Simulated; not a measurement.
The lutetium ion Lu3+, configuration [Kr] 4d10 4f14 5s1.75 5p6 6s0.25 (fractional occupations, a model configuration). Method: Dirac Kohn-Sham, PW91, spin-unpolarised, spherical densities, finite nucleus; Fermi nuclear charge, rms radius 5.37 fm; computed with a radial shooting solver on a logarithmic mesh with Libxc functionals.

Unscreened Slater integrals over Kohn-Sham orbitals (cm^-1). Large and small components are both included.

F0(6s1/2,6s1/2): 68704
F0(6s1/2,4f7/2): 89451
G3(6s1/2,4f7/2): 3745.9
F0(6s1/2,4f5/2): 89567
G3(6s1/2,4f5/2): 3647.9
F0(6s1/2,5p3/2): 83741
G1(6s1/2,5p3/2): 8304.8
F0(4f7/2,4f7/2): 285260
F2(4f7/2,4f7/2): 133710
F4(4f7/2,4f7/2): 83527
F6(4f7/2,4f7/2): 59989
F0(4f7/2,4f5/2): 287830
F2(4f7/2,4f5/2): 135050
F4(4f7/2,4f5/2): 84388
G2(4f7/2,4f5/2): 134620
G4(4f7/2,4f5/2): 84135
G6(4f7/2,4f5/2): 60437
F0(4f7/2,5p3/2): 171670
F2(4f7/2,5p3/2): 56355
G2(4f7/2,5p3/2): 28306
G4(4f7/2,5p3/2): 21930
F0(4f5/2,4f5/2): 290460
F2(4f5/2,4f5/2): 136440
F4(4f5/2,4f5/2): 85289
F0(4f5/2,5p3/2): 172240
F2(4f5/2,5p3/2): 55749
G2(4f5/2,5p3/2): 27387
G4(4f5/2,5p3/2): 21328
F0(5p3/2,5p3/2): 141850
F2(5p3/2,5p3/2): 76497

Timing: the run behind this needed 0.2 s (wall time) on one thread (processor not recorded).
